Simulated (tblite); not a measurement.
A geometry optimisation, step by step.

Compound: C₆H₁₀GeSe.
Numbering: `[CH:1]1=[CH:2][CH:3]1[C@@H:4]1[CH2:5][Se:6][CH2:7][GeH2:8]1` (hydrogens: H9 on C1; H10 on C2; H11 on C3; H12 on C4; H13, H14 on C5; H15, H16 on C7; H17, H18 on Ge8)

Computed with GFN2-xTB (tblite), gas phase: L-BFGS steps from a force-field or distance-geometry start until the largest atomic force falls under 0.01 eV/Å. 6 of its 134 geometries are shown.

Step 0: E = -622.9611 eV, largest atomic force 2.812 eV/Å
```
atom  x, y, z in Å  |  force x, y, z in eV/Å
C1     -2.283   -0.845   -0.054   -1.750   1.234   1.822
C2     -2.357   -0.103    1.067   -0.534  -1.304  -1.312
C3     -0.997   -0.344    0.496   -0.621   0.246   0.183
C4     -0.300    0.817   -0.161    0.840   0.260   0.346
C5      0.053    0.493   -1.584   -0.253   0.521  -0.382
Se6     1.023   -1.203   -1.493    0.243  -0.978  -0.997
C7      1.984   -1.000    0.193    0.209  -0.092   0.536
Ge8     1.494    0.837    0.635    0.533   0.947   0.985
H9     -2.906   -1.384   -0.767    0.835   0.382   0.382
H10    -2.928    0.354    1.883    0.600  -0.473  -0.851
H11    -0.366   -1.096    0.962    0.062   0.118   0.172
H12    -0.819    1.773   -0.042   -0.295  -0.249  -0.227
H13    -0.863    0.390   -2.200    0.646  -0.146   0.011
H14     0.754    1.251   -2.006   -0.607  -0.343  -0.069
H15     1.575   -1.713    0.947    0.529   0.279  -0.585
H16     3.073   -1.117    0.077   -0.491  -0.241  -0.104
H17     2.429    1.807   -0.114   -0.189  -0.185   0.385
H18     1.426    1.087    2.150    0.243   0.023  -0.293
```

Step 27: E = -623.5652 eV, largest atomic force 0.144 eV/Å
```
atom  x, y, z in Å  |  force x, y, z in eV/Å
C1     -2.471   -0.685   -0.020    0.043   0.078  -0.071
C2     -2.520    0.023    1.067    0.025   0.035  -0.028
C3     -1.143   -0.293    0.564    0.003  -0.029   0.067
C4     -0.263    0.741   -0.128   -0.077  -0.049   0.078
C5      0.039    0.324   -1.558   -0.010   0.023   0.025
Se6     1.254   -1.242   -1.617   -0.034  -0.111  -0.086
C7      2.189   -0.911    0.082   -0.002  -0.014   0.012
Ge8     1.535    0.829    0.747   -0.073   0.017  -0.015
H9     -2.954   -1.182   -0.825   -0.001  -0.045   0.016
H10    -3.096    0.488    1.830    0.073   0.056   0.005
H11    -0.577   -1.067    1.085    0.027  -0.029  -0.026
H12    -0.778    1.706   -0.157    0.012  -0.009  -0.018
H13    -0.866    0.029   -2.094    0.022  -0.026  -0.008
H14     0.531    1.122   -2.119    0.008   0.060   0.021
H15     1.907   -1.712    0.767    0.050  -0.041   0.010
H16     3.261   -0.973   -0.095   -0.001   0.044  -0.031
H17     2.372    1.962    0.207   -0.017  -0.020   0.071
H18     1.570    0.846    2.253   -0.048   0.061  -0.024
```

Step 53: E = -623.6176 eV, largest atomic force 0.190 eV/Å
```
atom  x, y, z in Å  |  force x, y, z in eV/Å
C1     -2.602   -0.574    0.027   -0.052   0.065  -0.062
C2     -2.552    0.197    1.071    0.127  -0.040   0.111
C3     -1.227   -0.290    0.555    0.017  -0.075  -0.032
C4     -0.280    0.650   -0.175   -0.064   0.003   0.137
C5      0.086    0.176   -1.574   -0.109   0.120   0.100
Se6     1.229   -1.434   -1.517   -0.084   0.049   0.007
C7      2.358   -0.821   -0.020   -0.082  -0.004  -0.067
Ge8     1.452    0.727    0.818   -0.080  -0.032  -0.017
H9     -3.167   -1.080   -0.716    0.018   0.002  -0.025
H10    -3.028    0.769    1.832    0.038  -0.022  -0.089
H11    -0.716   -1.095    1.089   -0.017   0.020  -0.011
H12    -0.765    1.628   -0.263    0.064   0.018  -0.068
H13    -0.800   -0.088   -2.157    0.051  -0.044  -0.020
H14     0.635    0.968   -2.095    0.020  -0.121  -0.068
H15     2.464   -1.662    0.657    0.019  -0.102   0.086
H16     3.339   -0.576   -0.415    0.113   0.048  -0.042
H17     2.271    1.960    0.573    0.017   0.120   0.001
H18     1.294    0.551    2.299    0.003  -0.006   0.060
```

Step 80: E = -623.6546 eV, largest atomic force 0.040 eV/Å
```
atom  x, y, z in Å  |  force x, y, z in eV/Å
C1     -2.705   -0.370    0.002   -0.005   0.009  -0.012
C2     -2.550    0.321    1.091    0.003   0.017  -0.001
C3     -1.303   -0.286    0.530    0.003   0.010   0.006
C4     -0.274    0.574   -0.183   -0.006  -0.008   0.019
C5      0.104   -0.031   -1.528   -0.026   0.014   0.013
Se6     1.235   -1.622   -1.283    0.039   0.004  -0.010
C7      2.499   -0.673   -0.117    0.002   0.030   0.018
Ge8     1.408    0.643    0.899    0.005   0.004   0.007
H9     -3.320   -0.757   -0.773   -0.024  -0.002   0.011
H10    -2.947    0.928    1.867   -0.014  -0.003   0.022
H11    -0.878   -1.165    1.017    0.009   0.001  -0.038
H12    -0.698    1.568   -0.362    0.021  -0.030   0.000
H13    -0.775   -0.353   -2.088    0.015  -0.005  -0.015
H14     0.675    0.676   -2.137    0.005  -0.016   0.001
H15     2.984   -1.410    0.520   -0.002  -0.035   0.003
H16     3.260   -0.204   -0.741   -0.019   0.008  -0.005
H17     2.098    1.986    0.962   -0.010  -0.009  -0.019
H18     1.177    0.185    2.312    0.003   0.011   0.000
```

Step 106: E = -623.6649 eV, largest atomic force 0.074 eV/Å
```
atom  x, y, z in Å  |  force x, y, z in eV/Å
C1     -2.786   -0.232    0.023   -0.022  -0.008  -0.011
C2     -2.503    0.328    1.160   -0.019  -0.002   0.023
C3     -1.355   -0.332    0.463    0.006   0.010   0.014
C4     -0.289    0.503   -0.217    0.027   0.006   0.006
C5      0.145   -0.120   -1.538   -0.001   0.051   0.000
Se6     1.338   -1.657   -1.244    0.005   0.002   0.013
C7      2.544   -0.617   -0.092    0.001   0.039  -0.006
Ge8     1.366    0.632    0.910   -0.019  -0.026  -0.067
H9     -3.486   -0.484   -0.737    0.022   0.015   0.021
H10    -2.797    0.886    2.016   -0.005  -0.009   0.008
H11    -0.987   -1.289    0.834    0.017  -0.014  -0.013
H12    -0.703    1.498   -0.420    0.022  -0.037  -0.035
H13    -0.703   -0.478   -2.127    0.021  -0.014   0.043
H14     0.713    0.596   -2.138    0.001   0.008  -0.028
H15     3.088   -1.312    0.542   -0.018  -0.038   0.014
H16     3.262   -0.097   -0.727   -0.012  -0.006  -0.017
H17     1.972    2.013    0.954    0.014   0.020   0.017
H18     1.171    0.170    2.325   -0.042   0.004   0.018
```

Step 133: E = -623.6757 eV, largest atomic force 0.010 eV/Å
```
atom  x, y, z in Å  |  force x, y, z in eV/Å
C1     -2.810   -0.142    0.100   -0.007  -0.001  -0.003
C2     -2.385    0.232    1.270    0.001  -0.001  -0.001
C3     -1.352   -0.369    0.366    0.000   0.005   0.006
C4     -0.303    0.497   -0.301   -0.003   0.002  -0.004
C5      0.182   -0.137   -1.596    0.001   0.003   0.002
Se6     1.390   -1.650   -1.233    0.008  -0.002   0.000
C7      2.522   -0.608   -0.011   -0.001  -0.005   0.001
Ge8     1.305    0.688    0.878    0.005  -0.002  -0.005
H9     -3.592   -0.240   -0.612   -0.005   0.000   0.004
H10    -2.564    0.663    2.225    0.004   0.001  -0.006
H11    -1.003   -1.383    0.558    0.005  -0.004   0.002
H12    -0.741    1.473   -0.535   -0.003   0.001   0.000
H13    -0.642   -0.534   -2.192    0.005  -0.001   0.002
H14     0.749    0.576   -2.202   -0.002   0.000  -0.001
H15     2.991   -1.309    0.677   -0.003   0.007  -0.006
H16     3.302   -0.120   -0.598   -0.007  -0.004   0.006
H17     1.920    2.067    0.890    0.002   0.003   0.006
H18     1.023    0.302    2.303    0.000  -0.001  -0.003
```

Question: Summarise the path.

Answer: The energy falls by 68.95 kJ/mol from step 0 to step 133; nine tenths of that is first reached at step 48. It falls at every step. The largest force goes from 2.812 to 0.010 eV/Å. Among the bonds C1=C2 changes most, from 1.346 to 1.300 Å; the atoms move by 0.850 Å rms after alignment.

Question: Follow the three bonds and two angles with the largest change from start to end.

Answer: 
```
step  E above end (kJ/mol)  largest force (eV/Å)  C1=C2 (Å)  C4–Ge8 (Å)  C7–Ge8 (Å)  C3–C1–H9 (°)  C2–C1–H9 (°)
   0                 68.95                 2.812      1.346       1.963       1.951         154.7         141.8
   6                 27.24                 0.381      1.301       1.981       1.965         145.1         151.1
  12                 19.02                 0.191      1.298       2.001       1.990         142.6         153.1
  17                 15.72                 0.211      1.300       1.991       1.975         144.9         151.0
  23                 12.51                 0.235      1.300       2.001       1.983         145.6         150.3
  29                 10.13                 0.134      1.297       1.999       1.976         145.3         150.5
  35                  8.79                 0.117      1.300       1.992       1.975         144.0         151.7
  40                  8.04                 0.097      1.299       1.990       1.983         144.6         151.4
  46                  7.24                 0.113      1.298       1.996       1.981         145.5         150.4
  52                  5.61                 0.212      1.300       1.993       1.988         145.8         149.8
  58                  4.53                 0.072      1.299       1.999       1.989         144.5         151.3
  64                  3.51                 0.105      1.299       2.001       1.990         145.8         149.8
  69                  2.93                 0.059      1.300       1.999       1.991         144.8         151.0
  75                  2.36                 0.063      1.300       2.001       1.988         145.4         150.5
  81                  2.00                 0.034      1.299       2.001       1.988         144.9         151.0
  87                  1.87                 0.036      1.300       2.003       1.987         145.1         150.8
  93                  1.71                 0.034      1.299       2.003       1.987         145.0         150.8
  98                  1.54                 0.052      1.300       2.002       1.987         145.6         150.3
 104                  1.19                 0.090      1.299       2.008       1.987         145.2         150.7
 110                  0.88                 0.053      1.300       2.004       1.985         145.0         150.8
 116                  0.55                 0.076      1.300       2.002       1.990         145.8         149.9
 121                  0.17                 0.047      1.300       2.003       1.989         145.6         150.3
 127                  0.02                 0.015      1.300       2.003       1.988         145.2         150.6
 133                  0.00                 0.010      1.300       2.003       1.988         145.2         150.6
```

What follows is the cost of the whole relaxation. On an Intel Xeon at 2.50 GHz with one thread, shared host with 64 logical CPUs at a one-minute load of 62, this took 3.7 s.
